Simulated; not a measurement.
Reaction (substitution at a C–C bond): `CCCCO` + `[SH][SnH3]` → `CC[S][SnH3]` + `CCO`

Gas-phase electronic energies from the program, PBE0-D4/def2-TZVP geometries. CCSD(T)/CBS is the MP2 limit (def2-TZVPP, def2-QZVPP) plus CCSD(T) − MP2 in def2-TZVPP, frozen cores. DFT in def2-TZVPP. def2 core potentials past Kr. For Sn outer-core shells are correlated without core-valence functions, which leaves a few kJ/mol of doubt a bond. One conformer a species, not always the lowest.

`CCCCO`:

Z-matrix (Å, degrees):
```
C
C 1 1.519
H 1 1.093 2 111.1
H 1 1.094 2 111.1 3 -119.6
H 1 1.092 2 111.6 3 120.2
C 2 1.520 1 112.9 3 59.6
H 2 1.096 1 109.6 3 -178.2
H 2 1.096 1 109.6 3 -62.3
C 6 1.515 2 112.9 1 179.5
H 6 1.096 2 110.1 1 -58.8
H 6 1.099 2 109.3 1 57.8
O 9 1.412 6 113.3 2 177.4
H 9 1.094 6 110.0 2 59.5
H 9 1.100 6 109.8 2 -57.9
H 12 0.961 9 108.2 6 58.9
```

`[SH][SnH3]`:

```xyz
6

S     1.612   -0.106    0.927
Sn   -0.398   -0.207   -0.392
H     1.272    1.048    1.525
H    -0.494    1.175   -1.388
H    -1.753   -0.282    0.641
H    -0.239   -1.628   -1.313
```

`CC[S][SnH3]`:

Cartesian coordinates in Å:
```
C -0.545 1.073 -1.117
C 0.826 0.466 -0.906
S 0.814 -1.327 -0.564
Sn -0.148 -1.356 1.629
H -1.153 1.018 -0.210
H -1.084 0.551 -1.910
H -0.456 2.128 -1.393
H 1.369 0.977 -0.108
H 1.429 0.558 -1.812
H 0.247 -2.867 2.307
H 0.545 -0.062 2.504
H -1.845 -1.159 1.577
```

`CCO`:

```xyz
9

C    -0.356    0.809    0.228
C     0.542   -0.307   -0.258
O     0.178   -1.570    0.261
H    -0.015    1.776   -0.153
H    -0.363    0.850    1.320
H    -1.386    0.664   -0.114
H     1.569   -0.140    0.075
H     0.559   -0.328   -1.357
H    -0.728   -1.753   -0.002
```

```csv
species,ωB97X-V energy (Eh)
`CCCCO`,-233.69019
`[SH][SnH3]`,-614.83187
`CC[S][SnH3]`,-693.46202
`CCO`,-155.05506
```

Q: Work out ΔE.

A: ΔE = (-693.46202) + (-155.05506) − (-233.69019) − (-614.83187) = 0.00498 Eh = +0.14 eV. CCSD(T)/CBS gives +0.10 eV.

Largest T1 diagnostic among the species: 0.012.

In def2-TZVPP, CCSD(T) changes the Hartree–Fock value by −0.07 eV (the triples alone add −0.03 eV) and MP2 changes it by −0.11 eV. From PBE to PBE0 (25 % exact exchange), in def2-TZVPP and without D4, ΔE moves by +0.04 eV. The D4 term adds −0.06 eV with B3LYP and −0.03 eV with PBE0; it sums over pairs of atoms, weighted by their polarisabilities, and B3LYP, whose exchange is more repulsive, gets the larger term.

B3LYP here is the variant with VWN-RPA as its local correlation; programs differ in this.

Wall times of runs on species here (6 to 15 atoms): PBE0-D4/def2-TZVPP single point (4 runs), 1 to 3.6 s each; wB97X-V/def2-TZVPP single point (4 runs), 2.7 to 9.5 s each; PBE0-D4/def2-TZVP relaxation (4 runs), 5.5 to 32 s each; MP2/def2-QZVPP single point (4 runs), 4.4 to 39 s each; PBE0-D4/def2-TZVP vibrational analysis (3 runs), 25 s to 3.7 min each; CCSD(T)/def2-TZVPP single point (4 runs), 7 s to 16 min each. They ran on 2 to 4 threads of Arm Neoverse V1 (where recorded). Some hosts were shared with other jobs. The program was a development build.
